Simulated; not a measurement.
Consider the ligand exchange at the Si–C bond: `C[SiH2]C1=NC1` + HI → `I[SiH2]C1=NC1` + CH₄.

Computed with an electronic-structure code on PBE0-D4/def2-TZVP structures; ΔE is electronic, products minus reactants. CBS: MP2 limit from def2 TZ/QZ plus the TZ coupled-cluster correction, frozen cores. This one scheme is used for every species. Functionals use def2-TZVPP. B3LYP here is the variant with VWN-RPA as its local correlation; programs differ in this. def2 core potentials past Kr. For I outer-core shells are correlated without core-valence functions, which leaves a few kJ/mol of doubt a bond. Each species was taken in one conformer, which may not be the lowest.

`C[SiH2]C1=NC1`:

```xyz
12

C     1.075   -1.483   -0.993
Si    0.939   -0.179    0.328
C    -0.740    0.626    0.260
N    -1.810    0.569   -0.397
C    -1.752    1.576    0.718
H     0.311   -2.251   -0.853
H     2.055   -1.963   -0.965
H     0.935   -1.042   -1.982
H     1.084   -0.742    1.696
H     1.938    0.907    0.156
H    -2.344    1.360    1.602
H    -1.691    2.621    0.430
```

HI:

Cartesian coordinates in Å:
```
I -0.531 0.373 0.477
H 0.531 -0.373 -0.477
```

`I[SiH2]C1=NC1`:

Z-matrix (Å, degrees):
```
Si
C 1 1.852
I 1 2.432 2 106.8
H 1 1.479 2 110.3 3 119.2
H 1 1.479 2 109.0 3 -117.3
C 2 1.459 1 152.4 3 58.6
N 2 1.256 1 140.7 3 -117.3
H 6 1.086 2 120.1 1 -76.3
H 6 1.086 2 120.1 1 81.7
```

CH₄:

Cartesian coordinates in Å:
```
C 0.000 0.000 0.000
H 0.240 0.190 1.046
H -0.254 0.939 -0.491
H -0.847 -0.683 -0.060
H 0.862 -0.447 -0.495
```

Question: Is it downhill or uphill in electronic energy at CCSD(T)/CBS, and by how much? (Best estimate.)

Answer: the program gave: Downhill: ΔE = -87.7 kJ/mol.

Question: What do these levels give: PBE-D4, PBE0-D4, B3LYP-D4, ωB97X-V, ωB97M-V, PBE0, B3LYP, HF/def2-TZVPP, SCS-MP2/def2-TZVPP, CCSD(T)/def2-TZVPP, HF/def2-QZVPP, MP2/def2-QZVPP? (Estimate.)

Answer: The calculation gave: PBE-D4 -84.8, PBE0-D4 -85.7, B3LYP-D4 -84.3, ωB97X-V -81.0, ωB97M-V -80.8, PBE0 -84.2, B3LYP -81.5, HF/def2-TZVPP -84.9, SCS-MP2/def2-TZVPP -86.2, CCSD(T)/def2-TZVPP -79.8, HF/def2-QZVPP -84.9, MP2/def2-QZVPP -94.5 kJ/mol.

Largest T1 diagnostic among the species: 0.011.

Wall times of runs on species here (2 to 12 atoms): B97M-V/def2-TZVPP single point (3 runs), 0.9 to 8 s each; PBE0-D4/def2-TZVPP single point (4 runs), 0.25 to 3.7 s each; PBE0-D4/def2-TZVP vibrational analysis (3 runs), 1.7 s to 2.5 min each; wB97X-V/def2-TZVPP single point (4 runs), 0.75 to 9 s each; PBE0-D4/def2-TZVP relaxation (4 runs), 0.85 to 36 s each; CCSD(T)/def2-TZVPP single point (4 runs), 0.55 s to 3.7 min each. They ran on 2 to 4 threads of Arm Neoverse V1 or Arm Neoverse V2 (where recorded). Some hosts were shared, so the times are rough. The program was a development build.
